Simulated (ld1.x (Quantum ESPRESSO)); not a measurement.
Po (Z = 84): excitation energies, all-electron against RRKJ

polonium, norm-conserving RRKJ (Kleinman–Bylander form), made with ld1.x (Quantum ESPRESSO) 7.5 (LDA (PZ), scalar-relativistic). Core [Xe] 4f14 5d10, reference 6s2 6p2 (charge +2). Waves: 6s (bound): rc 1.60 bohr; 6p (bound): rc 2.25 bohr. Local part: the p channel. Core correction: none.

Energies are relative to the spin-unpolarised reference configuration 6s2 6p2; without spin polarisation the order of configurations can differ from experiment. Spin-polarised rows fill each open shell by Hund’s rule, majority spin first.

```tsv
valence configuration	charge	ΔE all-electron (eV)	error AE − PS (meV)
6s2 6p4	0	-26.717	+57
6s2 6p3	+1	-17.285	+24
6s2 6p1	+3	25.874	+17
6s2 6p0	+4	60.890	+142
6s0 6p6	0	-3.244	+131
6s2 6p4.3	-0.3	-28.158	+65
6s2 6p2 (spin-polarised)	+2	-0.629	+174
6s2 6p4 (spin-polarised)	0	-27.160	+144
```

(1) What are ΔE and the potential's error for 6s1 6p4?

Levels in the configuration 6s2 6p0:

```json
{"level": "6s", "all-electron (eV)": "-54.371", "pseudo (eV)": "-54.134"}
```

## Answers

(1) ΔE = -5.041 eV all-electron; the error (AE − PS) is +40 meV.

The run behind this needed 2.2 s of wall time on one thread (processor not recorded).
